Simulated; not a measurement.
The numbers below are computed, except where a source is named.
All-electron atom: Rn in [Rn] (the NIST ground configuration). Code: a radial shooting solver on a logarithmic mesh with Libxc functionals. Model: non-relativistic Kohn-Sham, exchange-only PBE, spin-polarised, spherical densities, point nucleus; relativity is left out, which matters for an element this heavy.

Unscreened Slater integrals over Kohn-Sham orbitals (hartree). They are taken over the spin-up orbitals.

| integral | value |
|---|---|
| F0(6p,6p) | 0.35240 |
| F2(6p,6p) | 0.18846 |
| F0(6p,6s) | 0.38373 |
| G1(6p,6s) | 0.25364 |
| F0(6p,5d) | 0.44250 |
| F2(6p,5d) | 0.12721 |
| G1(6p,5d) | 0.035862 |
| G3(6p,5d) | 0.033751 |
| F0(6p,5p) | 0.44938 |
| F2(6p,5p) | 0.10758 |
| G0(6p,5p) | 0.017386 |
| G2(6p,5p) | 0.023779 |
| F0(6s,6s) | 0.42664 |
| F0(6s,5d) | 0.51876 |
| G2(6s,5d) | 0.062691 |
| F0(6s,5p) | 0.52954 |
| G1(6s,5p) | 0.034622 |
| F0(5d,5d) | 0.84721 |
| F2(5d,5d) | 0.44854 |
| F4(5d,5d) | 0.30332 |
| F0(5d,5p) | 0.90866 |
| F2(5d,5p) | 0.47768 |
| G1(5d,5p) | 0.60219 |
| G3(5d,5p) | 0.37836 |
| F0(5p,5p) | 0.98785 |
| F2(5p,5p) | 0.53496 |

Time and hardware: the calculation behind this took 0.42 s of wall time on one thread (processor not recorded).
